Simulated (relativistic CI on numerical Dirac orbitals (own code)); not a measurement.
## Electric-dipole lines of Rg⁹⁴⁺

Method of calculation: Dirac-Coulomb-Breit CI, KLI orbitals optimised for each configuration, model QED, unscaled Slater integrals (own radial code, finite nucleus).

Configuration list (outside the closed core [Ne]): 3s2.3p5, 3s2.3p4.3d, 3s.3p6, 3s.3p5.3d, 3s.3p4.3d2, 3p6.3d, 3s2.3p4.4s, 3s2.3p3.3d.4p, 3s2.3p4.4p, 3s.3p4.3d.4s, 3s2.3p4.4d, 3p6.4s, 3s2.3p4.4f, 3s2.3p3.3d.4s, 3s2.3p2.3d2.4s, 3s.3p3.3d2.4s, 3s2.3p2.3d.4s2, 3s2.3p2.3d.4s.4p, 3s2.3p2.3d.4s.4d. Double excitations out of closed p, d and f shells are left out; levels of such configurations are missing from the list, as are those of other unlisted configurations, and high levels can miss mixing partners.

```tsv
λ vac (nm)	Lower	Upper	A (s⁻¹)	log gf	S velocity/length
0.21610	3s2.3p4.3d 4F_9/2 [8]	3s2.3p3.3d.4s 4D°_7/2 [161]	2.01e+14	0.05	0.98
0.21697	3s2.3p4.3d 2F_7/2 [7]	3s2.3p3.3d.4s 2D°_5/2 [159]	2.47e+14	0.02	0.98
0.21763	3s2.3p4.3d 2F_7/2 [4]	3s2.3p3.3d.4s 2F°_5/2 [140]	2.35e+14	0.00	0.99
0.21765	3s2.3p4.3d 4D_5/2 [3]	3s2.3p3.3d.4s 2D°_3/2 [139]	2.79e+14	-0.10	0.99
0.21780	3s2.3p4.3d 2D_3/2 [2]	3s2.3p3.3d.4s 4D°_3/2 [136]	2.46e+14	-0.15	0.99
0.21781	3s2.3p4.3d 4F_9/2 [8]	3s2.3p3.3d.4s 4F°_9/2 [157]	1.75e+14	0.09	0.98
0.21785	3s2.3p4.3d 2F_7/2 [4]	3s2.3p3.3d.4s 2F°_7/2 [137]	1.84e+14	0.02	0.98
0.21797	3s2.3p5 2P°_3/2 [1]	3s2.3p4.4s 2P_3/2 [129]	4.34e+14	0.09	0.96
0.37439	3s.3p5.3d 2F°_5/2 [27]	3s.3p4.3d2 2D_3/2 [199]	2.86e+14	0.38	0.91
0.37643	3s2.3p5 2P°_3/2 [1]	3s2.3p4.3d 2P_1/2 [21]	3.68e+14	0.19	0.97
0.37866	3s.3p5.3d 2F°_5/2 [27]	3s.3p4.3d2 2F_5/2 [190]	1.91e+14	0.39	0.94
0.37870	3s.3p5.3d 2F°_7/2 [24]	3s.3p4.3d2 2F_7/2 [186]	1.77e+14	0.48	0.93
0.37928	3s2.3p5 2P°_3/2 [1]	3s2.3p4.3d 2D_3/2 [20]	1.51e+14	0.11	0.94
0.38017	3s2.3p5 2P°_3/2 [1]	3s2.3p4.3d 2D_5/2 [19]	1.46e+14	0.28	0.97
0.38162	3s2.3p4.3d 2D_3/2 [2]	3s.3p5.3d 2P°_1/2 [26]	1.40e+14	-0.21	1.01
0.38182	3s2.3p4.3d 4F_9/2 [8]	3s.3p5.3d 2F°_7/2 [55]	1.59e+14	0.45	0.99
0.38202	3s2.3p4.3d 4D_5/2 [3]	3s.3p5.3d 2D°_3/2 [28]	1.40e+14	0.09	1.00
0.38299	3s2.3p4.3d 2F_7/2 [4]	3s.3p5.3d 2F°_5/2 [27]	1.94e+14	0.41	0.99
0.38538	3s2.3p4.3d 2D_5/2 [12]	3s.3p5.3d 2P°_3/2 [58]	1.86e+14	0.22	1.01
0.38595	3s2.3p4.3d 2D_5/2 [10]	3s.3p5.3d 2D°_5/2 [56]	1.64e+14	0.34	1.04
0.38596	3s2.3p4.3d 2G_7/2 [17]	3s.3p5.3d 2F°_5/2 [150]	1.75e+14	0.37	0.99
0.38613	3s2.3p4.3d 2G_9/2 [31]	3s.3p5.3d 2F°_7/2 [192]	1.66e+14	0.47	0.99
0.38666	3s2.3p4.3d 2D_3/2 [6]	3s.3p5.3d 2D°_3/2 [28]	1.23e+14	0.04	1.04
0.38740	3s2.3p4.3d 2F_7/2 [7]	3s.3p5.3d 4D°_7/2 [53]	5.17e+13	-0.03	1.02
0.38755	3s2.3p4.3d 2D_3/2 [6]	3s.3p5.3d 2F°_5/2 [27]	6.96e+13	-0.03	1.05
0.38816	3s2.3p4.3d 2F_7/2 [7]	3s.3p5.3d 2D°_5/2 [52]	1.06e+14	0.16	1.01
0.38979	3s2.3p4.3d 4D_5/2 [3]	3s.3p5.3d 4D°_5/2 [25]	8.85e+13	0.08	1.02
0.38990	3s2.3p4.3d 2F_7/2 [4]	3s.3p5.3d 2F°_7/2 [24]	1.07e+14	0.29	1.04
0.39186	3s2.3p4.3d 4F_9/2 [8]	3s.3p5.3d 4F°_9/2 [49]	1.00e+14	0.36	1.04
1.2610	3s2.3p5 2P°_3/2 [1]	3s2.3p4.3d 2D_5/2 [12]	7.25e+12	0.02	0.91
```

Terms are leading LS components. Brackets give the number of a level in order of energy, since labels repeat. The list gives strong lines, with weight on those to low levels, among the lowest 200 of 2276 levels, so that lines to higher ones, which can be the strongest, are missing. Levels whose partners in the same complex of configurations lie outside the list can be far off, and so can their lines. Rates are taken at the computed energies, electric ones in the length gauge. A velocity-to-length ratio far from 1 marks an uncertain rate.

At this charge energies of transitions that change n are usually good to better than 1 %, and those within a shell (Δn = 0) to a few per cent.

LS names give the leading component of a level, which can be under half, so a name can repeat, a term be missing and a line seem to break the LS rules.

Run time: the run behind this needed 1.2 s (wall time) on one thread of Arm Neoverse V2. The host was shared, so the time is rough.
